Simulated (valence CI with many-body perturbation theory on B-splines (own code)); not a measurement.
E1 transitions of Pa9+

Level of theory: relativistic CI+MBPT: four valence electrons over a frozen Dirac-Fock core [Xe] 4f14 5d10, radial functions for each j: 8 s, 8 p, 9 d, 9 f, 6 g, 3 h, 2 i, with the one-electron correlation potential Σ1 (screened to all orders), the two-electron term Σ2, the three-electron term Σ3, Breit, model QED; selected single and double excitations, second order for the rest, scaled by the run's own slope (own B-spline code, finite nucleus).

No measured levels were compared; by estimate levels hold to about 250 cm⁻¹ or 0.2 % of their energy and the worst to 1 %, as in measured heavy ions of charge 2 to 7; those with d or f electrons hold less well. Core correlation moves these levels by up to 18000 cm⁻¹, and in measured spectra 5 to 20 % of such shifts remained as error; rates that hang on mixing are uncertain with them.

Lines 151 to 200 of 206 in falling wavelength, among levels below 427840 cm⁻¹, chosen from the strongest by gf and those to the six lowest levels. Wavelengths and rates use the calculated energies, so an error of 500 cm⁻¹ moves a line at 40.08 nm by 0.2 % and its rate by three times that or more. Electric multipoles are in the length gauge, E1 and E2 with the static RPA response of the core. Weak lines are less certain than strong ones. Lines between different terms over intervals too small for the method are left out, as are lines whose strength nearly cancels. Where a level lies close to another of its J and parity, the split of strength between their lines is uncertain. The highest levels of a list are the least certain.

Levels are named by their leading jj configuration (3d3/2^4 stands for four electrons in 3d with j = 3/2), which in mixed levels can hold well under half, so a name can repeat and another be missing. Letters in brackets count levels of one name in rising energy.

| λ vac (nm) | Upper | Lower | A (s⁻¹) | log gf | Branch % |
| --- | --- | --- | --- | --- | --- |
| 40.08 | (5f7/2 6s 6p1/2 6p3/2) J=2 [a] | (5f5/2 6s^2 6p1/2) J=3 | 7.78e+08 | -1.03 | 21.5 |
| 39.89 | (5f7/2 6s 6p1/2 6p3/2) J=4 [a] | (5f5/2 6s^2 6p1/2) J=3 | 1.76e+08 | -1.42 | 21.6 |
| 39.84 | (5f7/2 6s 6p1/2 6p3/2) J=2 [b] | (5f7/2 6s^2 6p1/2) J=3 | 3.92e+08 | -1.33 | 2.2 |
| 39.73 | (6s^2 6p1/2 6d3/2) J=1 | (6s^2 6p1/2 6p3/2) J=1 | 1.12e+08 | -2.10 | 0.2 |
| 39.70 | (5f5/2 6s 6p1/2 6p3/2) J=4 [c] | (5f7/2 6s^2 6p1/2) J=3 | 3.61e+08 | -1.12 | 3.3 |
| 39.64 | (6s^2 6p3/2 6d5/2) J=2 | (5f7/2 6s^2 6p1/2) J=3 | 1.15e+08 | -1.87 | 1.1 |
| 39.36 | (5f7/2 6s 6p1/2 6p3/2) J=2 [b] | (5f5/2 6s^2 6p1/2) J=2 | 3.00e+09 | -0.46 | 16.8 |
| 39.23 | (5f5/2 6s 6p1/2 6p3/2) J=3 [c] | (5f5/2 6s^2 6p1/2) J=3 | 7.20e+09 | 0.07 | 74.7 |
| 39.16 | (6s^2 6p3/2 6d5/2) J=2 | (5f5/2 6s^2 6p1/2) J=2 | 3.73e+07 | -2.37 | 0.4 |
| 39.14 | (6s^2 6p3/2 6d3/2) J=3 | (5f7/2 6s^2 6p1/2) J=3 | 4.45e+07 | -2.15 | 0.2 |
| 39.02 | (6s^2 6p1/2 6d5/2) J=2 | (6s^2 6p1/2 6p3/2) J=2 | 5.33e+08 | -1.22 | 1.6 |
| 38.87 | (5f7/2 6s 6p1/2 6p3/2) J=4 [b] | (5f5/2 6s^2 6p1/2) J=3 | 1.01e+09 | -0.69 | 34.7 |
| 38.82 | (5f7/2 6s 6p1/2 6p3/2) J=1 | (5f5/2 6s^2 6p1/2) J=2 | 1.44e+09 | -1.01 | 11.7 |
| 38.67 | (6s^2 6p3/2 6d3/2) J=3 | (5f5/2 6s^2 6p1/2) J=2 | 3.38e+09 | -0.28 | 12.8 |
| 38.55 | (6s^2 6p1/2 6d5/2) J=3 | (6s^2 6p1/2 6p3/2) J=2 | 1.98e+10 | 0.49 | 91.6 |
| 38.15 | (5f7/2 6s 6p1/2 6p3/2) J=2 [b] | (5f5/2 6s^2 6p1/2) J=3 | 7.33e+08 | -1.10 | 4.1 |
| 38.02 | (5f5/2 6s 6p1/2 6p3/2) J=4 [c] | (5f5/2 6s^2 6p1/2) J=3 | 9.03e+09 | 0.25 | 83.3 |
| 38.00 | (6s^2 6p1/2 6d5/2) J=2 | (6s^2 6p1/2 6p3/2) J=1 | 3.15e+10 | 0.53 | 92.8 |
| 37.96 | (6s^2 6p3/2 6d5/2) J=2 | (5f5/2 6s^2 6p1/2) J=3 | 5.53e+08 | -1.22 | 5.5 |
| 37.68 | (6s 6p1/2 6p3/2^2) J=0 | (6s^2 6p1/2 6p3/2) J=1 | 7.82e+09 | -0.78 | 99.4 |
| 37.50 | (6s^2 6p3/2 6d3/2) J=3 | (5f5/2 6s^2 6p1/2) J=3 | 2.08e+07 | -2.51 | 0.1 |
| 37.49 | (6s 6p1/2^2 6p3/2) J=1 | (6s^2 6p1/2^2) J=0 | 1.09e+10 | -0.16 | 81.9 |
| 37.37 | (6s 6p1/2 6p3/2^2) J=1 [a] | (6s^2 6p1/2 6p3/2) J=2 | 1.36e+07 | -3.07 | 0.1 |
| 36.67 | (6s 6p1/2 6p3/2^2) J=2 [b] | (6s^2 6p1/2 6p3/2) J=2 | 3.03e+10 | 0.49 | 89.1 |
| 36.43 | (6s 6p1/2 6p3/2^2) J=1 [a] | (6s^2 6p1/2 6p3/2) J=1 | 1.95e+10 | 0.07 | 82.3 |
| 36.24 | (6s 6p1/2 6p3/2^2) J=1 [b] | (6s^2 6p1/2 6p3/2) J=2 | 2.35e+10 | 0.14 | 66.3 |
| 35.77 | (6s 6p1/2 6p3/2^2) J=2 [b] | (6s^2 6p1/2 6p3/2) J=1 | 2.17e+09 | -0.68 | 6.4 |
| 35.36 | (6s 6p1/2 6p3/2^2) J=1 [b] | (6s^2 6p1/2 6p3/2) J=1 | 1.06e+10 | -0.23 | 29.8 |
| 33.87 | (5f5/2 6s 6p1/2 6p3/2) J=3 [a] | (6s^2 6p1/2 6p3/2) J=2 | 2.42e+06 | -3.54 | 0.4 |
| 33.59 | (5f5/2 6s 6p1/2 6p3/2) J=2 [a] | (6s^2 6p1/2 6p3/2) J=2 | 4.70e+07 | -2.40 | 10.1 |
| 33.26 | (5f5/2 6s 6p1/2 6p3/2) J=1 [a] | (6s^2 6p1/2 6p3/2) J=2 | 2.27e+07 | -2.95 | 7.4 |
| 32.83 | (5f5/2 6s 6p1/2 6p3/2) J=2 [a] | (6s^2 6p1/2 6p3/2) J=1 | 1.86e+06 | -3.82 | 0.4 |
| 32.51 | (5f5/2 6s 6p1/2 6p3/2) J=1 [a] | (6s^2 6p1/2 6p3/2) J=1 | 1.13e+06 | -4.27 | 0.4 |
| 32.42 | (5f7/2 6s 6p1/2 6p3/2) J=3 | (6s^2 6p1/2 6p3/2) J=2 | 2.50e+08 | -1.56 | 14.5 |
| 31.91 | (5f5/2 6s 6p1/2 6p3/2) J=3 [b] | (6s^2 6p1/2 6p3/2) J=2 | 2.58e+09 | -0.56 | 68.2 |
| 31.89 | (5f5/2 6s 6p1/2 6p3/2) J=2 [b] | (6s^2 6p1/2 6p3/2) J=2 | 3.99e+09 | -0.52 | 56.9 |
| 31.64 | (5f5/2 6s 6p1/2 6p3/2) J=1 [b] | (6s^2 6p1/2 6p3/2) J=2 | 4.32e+08 | -1.71 | 11.7 |
| 31.55 | (5f7/2 6s 6p1/2 6p3/2) J=2 [a] | (6s^2 6p1/2 6p3/2) J=2 | 9.75e+08 | -1.14 | 26.9 |
| 31.21 | (5f5/2 6s 6p1/2 6p3/2) J=2 [b] | (6s^2 6p1/2 6p3/2) J=1 | 2.20e+09 | -0.80 | 31.3 |
| 31.01 | (5f5/2 6s 6p1/2 6p3/2) J=3 [c] | (6s^2 6p1/2 6p3/2) J=2 | 7.04e+08 | -1.15 | 7.3 |
| 30.97 | (5f5/2 6s 6p1/2 6p3/2) J=1 [b] | (6s^2 6p1/2 6p3/2) J=1 | 2.32e+09 | -1.00 | 63.0 |
| 30.91 | (5f5/2 6s 6p1/2 6p3/2) J=0 | (6s^2 6p1/2 6p3/2) J=1 | 3.81e+09 | -1.26 | 99.3 |
| 30.88 | (5f7/2 6s 6p1/2 6p3/2) J=2 [a] | (6s^2 6p1/2 6p3/2) J=1 | 1.58e+08 | -1.95 | 4.4 |
| 30.33 | (5f7/2 6s 6p1/2 6p3/2) J=2 [b] | (6s^2 6p1/2 6p3/2) J=2 | 7.01e+09 | -0.32 | 39.3 |
| 30.22 | (6s^2 6p3/2 6d5/2) J=2 | (6s^2 6p1/2 6p3/2) J=2 | 4.89e+09 | -0.48 | 48.2 |
| 30.01 | (5f7/2 6s 6p1/2 6p3/2) J=1 | (6s^2 6p1/2 6p3/2) J=2 | 5.46e+08 | -1.65 | 4.4 |
| 29.93 | (6s^2 6p3/2 6d3/2) J=3 | (6s^2 6p1/2 6p3/2) J=2 | 2.14e+10 | 0.30 | 80.8 |
| 29.72 | (5f7/2 6s 6p1/2 6p3/2) J=2 [b] | (6s^2 6p1/2 6p3/2) J=1 | 6.21e+09 | -0.39 | 34.8 |
| 29.60 | (6s^2 6p1/2 6d3/2) J=1 | (6s^2 6p1/2^2) J=0 | 7.08e+10 | 0.45 | 96.7 |
| 29.60 | (6s^2 6p3/2 6d5/2) J=2 | (6s^2 6p1/2 6p3/2) J=1 | 2.96e+09 | -0.71 | 29.2 |

Time and hardware: the calculation behind this took 7.7 min (wall time) on one thread of Intel Xeon at 2.3 GHz. The host was shared with other jobs.
